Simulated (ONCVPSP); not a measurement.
An odd input for ONCVPSP 4.0.1 (No)

Command:

```bash
oncvpsp.x < No.dat > No.out
```

Input:

```
# ATOM AND REFERENCE CONFIGURATION
# atsym  z   nc   nv     iexc    psfile
  No 102.00   13    4  -116133      upf
#
#   n    l    f
    1    0    2.00
    2    0    2.00
    2    1    6.00
    3    0    2.00
    3    1    6.00
    3    2   10.00
    4    0    2.00
    4    1    6.00
    4    2   10.00
    4    3   14.00
    5    0    2.00
    5    1    6.00
    5    2   10.00
    5    3   14.00
    6    0    2.00
    6    1    6.00
    7    0   15.00
#
# PSEUDOPOTENTIAL AND OPTIMIZATION
# lmax
    3
#
#   l,   rc,      ep,       ncon, nbas, qcut
    0    1.85    0.00    3    7    6.70
    1    1.75    0.00    3    6    4.30
    2    1.45    0.46    4    7    7.40
    3    0.90    0.00    4    8   12.90
#
# LOCAL POTENTIAL
# lloc, lpopt,  rc(5),   dvloc0
    4    5    0.65    2.00
#
# VANDERBILT-KLEINMAN-BYLANDER PROJECTORs
# l, nproj, debl
    0    2    3.80
    1    3    1.50
    2    3    3.90
    3    3    2.20
#
# MODEL CORE CHARGE
# icmod, fcfact, rcfact
    1    0.45    0.00
#
# LOG DERIVATIVE ANALYSIS
# epsh1, epsh2, depsh
   -4.00    5.00    0.02
#
# OUTPUT GRID
# rlmax, drl
    6.00    0.01
#
# TEST CONFIGURATIONS
# ncnf
    4
# nvcnf
#   n    l    f
    4
    5    3   14.00
    6    0    2.00
    6    1    6.00
    7    0    1.00
#
    4
    5    3   14.00
    6    0    2.00
    6    1    6.00
    7    0    0.00
#
    4
    5    3   13.00
    6    0    2.00
    6    1    6.00
    7    0    0.00
#
    5
    5    3   14.00
    6    0    2.00
    6    1    6.00
    7    0    0.00
    7    1    1.00
#
```

This is an input that runs to its end, with one change: occupation of the last valence shell set to 15.00. The unchanged file is no sound one. Note: ghosts flagged at negative energy: s at -1156.1 eV, s at -32.0 eV, p at -497.0 eV, d at -141.0 eV, f at -81.0 eV; GHOST(+) flags only above 600 eV. A true bound ghost makes a file unfit for plane-wave use.

How does the run end?

The program refuses the input: "test_data: reference configuration is negative ion".

```
ONCVPSP  (Optimized Norm-Conservinng Vanderbilt PSeudopotential)
scalar-relativistic version 4.0.1

test_data: reference configuration is negative ion
ERROR: test_data found   1 ERROR; stopping
```
